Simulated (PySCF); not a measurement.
One formula, C5H7BO2, several structures.

PySCF, B3LYP/def2-SVPD, density fitting, gas phase; each molecule at its own PBE0-D3(BJ)/def2-SVP geometry, one conformer. Singlet excitations by full TDDFT with frozen cores, triplets by Tamm–Dancoff TDDFT and ionisation energies by ΔSCF, from the lowest of the holes tried. 

Torsions of the conformers computed, which needn't be the lowest (atom-mapped SMILES):
- `[CH2:1]=[CH:2][C:3]1=[O+:4][BH2-:5][O:6][CH:7]=[CH:8]1`: C1–C2–C3–O4 1°
- `[OH:1][B:2]([OH:3])[C:4]1=[CH:5][CH:6]=[CH:7][CH2:8]1`: O1–B2–C4–C5 -4°, H–O1–B2–O3 179°, H–O3–B2–O1 0°
- `[CH:1]#[C:2]/[C:3]([CH3:4])=[CH:5]/[B:6]([OH:7])[OH:8]`: C3–C5–B6–O7 -7°, H–O7–B6–C5 179°, H–O8–B6–C5 -1°
- `[CH:1]#[C:2][B:3]([OH:4])[O:5][CH:6]1[CH2:7][CH2:8]1`: C2–B3–O5–C6 0°, B3–O5–C6–C7 146°, H–O4–B3–C2 180°
- `[CH3:1][C:2]1=[CH:3][C:4]/1=[CH:5]/[B:6]([OH:7])[OH:8]`: C4–C5–B6–O7 -179°, H–O7–B6–C5 0°, H–O8–B6–C5 180°

Reference: `C=CC1=[O+][BH2-]OC=C1`, with HOMO energy -6.55 eV, LUMO energy -3.00 eV, lowest singlet excitation 2.84 eV, lowest triplet excitation 2.12 eV, mean polarisability 88.9 au, dipole moment 4.90 D and vertical ionisation energy 8.60 eV.

Changes against it:

```csv
molecule,Δ electronic energy (kcal/mol),Δ HOMO energy (eV),Δ LUMO energy (eV),Δ lowest singlet excitation (eV),Δ lowest triplet excitation (eV),Δ mean polarisability (au),Δ dipole moment (D),Δ vertical ionisation energy (eV)
C#C/C(C)=C/B(O)O,-21.5,-0.32,+1.34,+2.02,+1.01,-1.3,-4.05,+0.34
C#CB(O)OC1CC1,-2.8,-0.94,+2.21,+2.75,+2.64,-10.7,-3.11,+0.97
CC1=CC/1=C/B(O)O,-13.3,+0.76,+2.40,+1.54,+1.39,-5.8,-2.54,-0.69
```

Rows whose labels were lost:

| row | Δ electronic energy (kcal/mol) | Δ HOMO energy (eV) | Δ LUMO energy (eV) | Δ lowest singlet excitation (eV) | Δ lowest triplet excitation (eV) | Δ mean polarisability (au) | Δ dipole moment (D) | Δ vertical ionisation energy (eV) |
| --- | --- | --- | --- | --- | --- | --- | --- | --- |
| P | -55.0 | +0.20 | +1.63 | +1.87 | +0.76 | -9.0 | -3.85 | -0.11 |
| Q | -22.0 | -0.82 | +2.54 | +2.53 | +2.55 | -8.5 | -4.27 | +1.01 |

Problem. Which row belongs to which of `OB(O)C1=CC=CC1` and `CC#CB1OCCO1`?

Solution. P = `OB(O)C1=CC=CC1` and Q = `CC#CB1OCCO1`. P and Q are told apart most clearly by the electronic energy (-55.0 against -22.0 kcal/mol).

Problem. Which row has the smallest HOMO–LUMO gap and which the largest, and does the HOMO or the LUMO shift more there?

Solution. Smallest, counted from the reference: P, +1.43 eV (HOMO +0.20, LUMO +1.63), the larger shift being that of the LUMO. Largest: Q, +3.36 eV (HOMO -0.82, LUMO +2.54), the larger shift being that of the LUMO. The gap of the reference itself lies below all of them.

Timing: 6 timed runs behind this (TDDFT B3LYP/def2-SVPD; inputs of 15 atoms) needed 1.7 to 6.4 min of wall time each (median 2.8 min), on one thread of various Arm Neoverse and Intel Xeon processors. The hosts were shared, so the times are rough.
